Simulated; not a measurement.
Reaction (redistribution): `[SeH][SiH]1BS1` + `[CH3][GeH]([Cl])[Cl]` → `[Cl][GeH]([Cl])[SeH]` + `C[SiH]1BS1`

Gas-phase electronic energies from the program, PBE0-D4/def2-TZVP geometries. CCSD(T)/CBS adds triple-zeta CCSD(T) − MP2 to the extrapolated MP2 energy (def2 sets, frozen cores). Functionals use def2-TZVPP. For Ge, Se outer-core shells are correlated without core-valence functions, which leaves a few kJ/mol of doubt a bond. Scalar relativity is left out up to krypton. One conformer a species, not always the lowest.

| species | PBE0 energy (Eh) |
| --- | --- |
| `[SeH][SiH]1BS1` | -3115.38335 |
| `[CH3][GeH]([Cl])[Cl]` | -3037.44621 |
| `[Cl][GeH]([Cl])[SeH]` | -5399.45768 |
| `C[SiH]1BS1` | -753.36890 |

Task: Work out ΔE.

Result: ΔE = (-5399.45768) + (-753.36890) − (-3115.38335) − (-3037.44621) = 0.00298 Eh = +1.9 kcal/mol. CCSD(T)/CBS gives +2.9 kcal/mol.

Task: What do rigid-rotor, harmonic-oscillator terms from PBE0-D4/def2-TZVP frequencies (298.15 K, 1 bar) make of the CCSD(T)/CBS value? (An estimate is asked.)

Result: The calculation gave: ΔZPE = -0.2 kcal/mol, ΔH = +2.7 kcal/mol, ΔS = 1 J/(mol·K), ΔG = +2.6 kcal/mol.

Largest T1 diagnostic among the species: 0.015.

Leaving LDA and LC-ωPBE aside and taking each functional with its dispersion term where it has one, the values, not all of them listed here, spread over 1.3 kcal/mol, from BLYP-D4 to PBE-QIDH. In def2-TZVPP, CCSD(T) changes the Hartree–Fock value by +1.1 kcal/mol (the triples alone add +0.1 kcal/mol) and MP2 changes it by +1.4 kcal/mol. At CCSD(T), def2-SVP lies −1.2 kcal/mol from the extrapolated value and def2-TZVPP −0.2 kcal/mol.

Wall-clock times of runs on species here (6 to 9 atoms): BLYP-D4/def2-TZVPP single point (4 runs), 0.65 to 3.1 s each on 2 to 4 threads; LC-wPBE/def2-TZVPP single point (2 runs), 3.3 to 3.6 s each on 2 threads; PBE0-D4/def2-TZVP relaxation (4 runs), 5.5 to 41 s each on 2 to 4 threads; PBE0-D4/def2-TZVP vibrational analysis (4 runs), 40 s to 2.3 min each on 2 to 4 threads. They ran on AMD EPYC 9R45 or Arm Neoverse V2 (where recorded). Some hosts were shared with other jobs. The program was a development build.
